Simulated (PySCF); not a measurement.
Symmetry of computed structures. Theory: PBE0/pcSseg-1 in PySCF (dipole) on a GFN2-xTB geometry, gas phase. The symmetry is that of the one conformer found, every atom within 0.08 Å of its image; none is proved a minimum here.

What symmetry has `[CH2:1]=[CH:2][P:3]([CH2:4][CH3:5])[C:6]([F:7])=[C:8]([F:9])[F:10]` with C1–C2–P3–C4 122°, C2–P3–C4–C5 -75°, C2–P3–C6–F7 -133°?

C1; asymmetric top; symmetry number 1; this conformer is chiral (no improper operation); dipole 2.30 D.

Point group, rotor type and polarity of `[CH:1]#[C:2]/[C:3]([CH2:4][CH3:5])=[C:6](/[CH3:7])[S:8][SiH3:9]` with C2–C3–C4–C5 -88°, C3–C6–S8–Si9 -82°?

C1; asymmetric top; symmetry number 1; this conformer is chiral (no improper operation); dipole 1.78 D; A, B, C = 1678, 808.7, 642.7 MHz.

`[CH2:1]=[CH:2][SiH2:3][Si:4]([SiH3:5])([SiH3:6])[SiH2:7][OH:8]` with C1–C2–Si3–Si4 88°, C2–Si3–Si4–Si5 -65°, Si3–Si4–Si7–O8 59°, Si4–Si7–O8–H 179°: symmetry, top, dipole?

C1; asymmetric top; symmetry number 1; this conformer is chiral (no improper operation); dipole 1.85 D; A, B, C = 799.9, 597.7, 513.8 MHz.

What symmetry has `[SiH3:1][Si:2]1([SiH3:3])[CH2:4][SiH2:5][O:6][SiH2:7][CH2:8]1` with Si1–Si2–C4–Si5 -169°, Si2–C4–Si5–O6 36°, C4–Si5–O6–Si7 -21°, Si5–O6–Si7–C8 21°?

Cs; near-prolate asymmetric top; symmetry number 1; 2 operations, which sort the 22 atoms into 14 sets; dipole 1.05 D, in the ab plane, which is the mirror; A, B, C = 1080, 566.6, 560.3 MHz; heavy atoms equivalent by symmetry: C4/C8, Si5/Si7.

Time and hardware: 4 timed runs behind this (PBE0/pcSseg-1 NMR shielding; inputs of 18 to 22 atoms) took 96 s to 3 min of wall time each, on one thread of Arm Neoverse N1 or Intel Xeon at 2.5 GHz (where recorded). Some hosts were shared with other jobs.
